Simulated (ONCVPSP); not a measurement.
# Cutoff test, Am, ONCV

```
Element                 : americium
Generator               : ONCVPSP 4.0.1
Type                    : optimised norm-conserving Vanderbilt (ONCV)
Functional              : PBEsol
Relativity              : scalar-relativistic
Frozen core             : [Xe] 4f14 5d10
Valence charge          : 17
Reference configuration : 5f7 6s2 6p6 7s2
Partial waves           : 6s+7s: rc 2.55 bohr, ncon 4, nbas 7, qcut 5.4 1/bohr, 2 projectors; 6p: rc 2.15 bohr, ncon 3, nbas 6, qcut 7.7 1/bohr, 2 projectors, debl 0.9 Ha; d scattering state at 0.41 Ha: rc 2.70 bohr, ncon 4, nbas 7, qcut 4 1/bohr, 2 projectors, debl 0.4 Ha; 5f: rc 1.30 bohr, ncon 4, nbas 9, qcut 11.2 1/bohr, local
Local potential         : the f channel
Core correction         : Teter function, fcfact 4.75, rcfact 1.15
```

In the d channel the program set the typed energies aside and used 0.050, 0.450 Ha.

Q: For each optimised wave give the share of its norm inside rc, the residual kinetic energy above qcut (Ha) and the cutoffs (Ha) for errors of 10, 1, 0.1 and 0.01 mHa per electron.

A:

| wave | norm inside rc | residual KE | 10 mHa | 1 mHa | 0.1 mHa | 0.01 mHa |
| --- | --- | --- | --- | --- | --- | --- |
| 6s | 0.985 | 1.8e-07 | 5.0 | 8.4 | 10.5 | 12.1 |
| 7s | 0.117 | 7.4e-07 | 2.8 | 8.3 | 10.8 | 12.8 |
| 6p | 0.780 | 6.6e-08 | 11.7 | 15.9 | 19.2 | 21.8 |
| p projector 2 | 0.060 | 7.8e-09 | 7.1 | 13.6 | 17.8 | 21.2 |
| d projector 1 | 0.058 | 4.4e-07 | 2.3 | 4.0 | 5.5 | 6.6 |
| d projector 2 | 0.239 | 7.6e-06 | 4.0 | 5.5 | 6.7 | 7.9 |
| 5f | 0.569 | 6.6e-05 | 45.8 | 54.0 | 61.3 | 183.6 |

The occupied waves need 54 Ha and 61 Ha for 1 and 0.1 mHa. Note: ghosts flagged at negative energy: s at -222.9 eV, p at -70.6 eV; GHOST(+) flagged for d at 32.6 eV. A true bound ghost makes a file unfit for plane-wave use. 1 of 4 tests not solved or not reliable.

Cost: the ONCVPSP run behind this needed 4.8 s of wall time on one thread (processor not recorded).
